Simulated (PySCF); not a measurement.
Sc2(mu-Cl)2(Cl)4 (Cl₆Sc₂), SMILES [Cl][Sc]([Cl])[Cl].[Cl][Sc]([Cl])[Cl] (of the two monomers; the molecule is their bridged dimer), neutral, multiplicity 1.

Coordinates come from a B3LYP-D3(BJ)/def2-SVP optimisation.

All values below come from TDA-PBE/def2-SVPD (PySCF).

Vertical excitations.  State labels are in the subgroup D2h.

```
state  symmetry  energy (eV)  λ (nm)      f         main pairs
-----  --------  -----------  ------  -----  -----------------
S1          B2u         3.61     343  0.001    HOMO→LUMO 100 %
S2          B3g         3.67     338  0.000  HOMO−1→LUMO 100 %
S3          B1g         3.87     320  0.000  HOMO−2→LUMO 100 %
S4          B3u         3.96     313  0.010   HOMO−3→LUMO 99 %
S5          B2g         3.98     311  0.000  HOMO−4→LUMO 100 %
S6           Au         4.04     307  0.000  HOMO−5→LUMO 100 %
T1          B2u         3.60     345      0    HOMO→LUMO 100 %
T2          B3g         3.66     339      0  HOMO−1→LUMO 100 %
```
Triplets are in the Tamm–Dancoff approximation.
